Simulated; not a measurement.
zinc atom (Zn), singlet; SVWN5/STO-3G run with an electronic-structure code.

This input is right and runs as meant.

Input for the program:
Input:
```yaml
crystal:
  periodic: [false, false, false]
  atoms:
    - {symbol: Zn, position_ang: [0.00000000, 0.00000000, 0.00000000]}
basis:
  gaussian:
    orbitals: STO-3G
hamiltonian:
  xc: {name: SVWN5}
```

It converges to -1755.35028 Eh.

Edit:
```diff
   xc: {name: SVWN5}
+magnetization: {spin_polarized: true, initial_magnetization: 1}
```

**Question.** Predict the outcome of the edited job.

**Answer.** initial_magnetization was given the multiplicity, not the unpaired electrons. The program stops before any SCF cycle: `Error: a molecule whose nuclei and cores have a total charge of 30 cannot have a net charge of 0 together with 1 unpaired electrons`.

Edit:
Input:
```diff
 hamiltonian:
-  xc: {name: SVWN5}
+  xc: {name: SVWNN5}
```

**Question.** Predict the outcome of the edited job.

**Answer.** The functional is misspelt as SVWNN5. The program stops before any SCF cycle: `Error: YAML parse error: error: line 9 column 7: hamiltonian.xc: no functional is named "SVWNN5"; the names, which are not case-sensitive, are SVWN5, SPW92, PBE, PBE0, PBEsol, revPBE, revPBE0, RPBE, rPW86-PBE, HSE06, wPBEh, LC-wPBE, HISS, HF, BLYP, B3LYP, B3LY`.
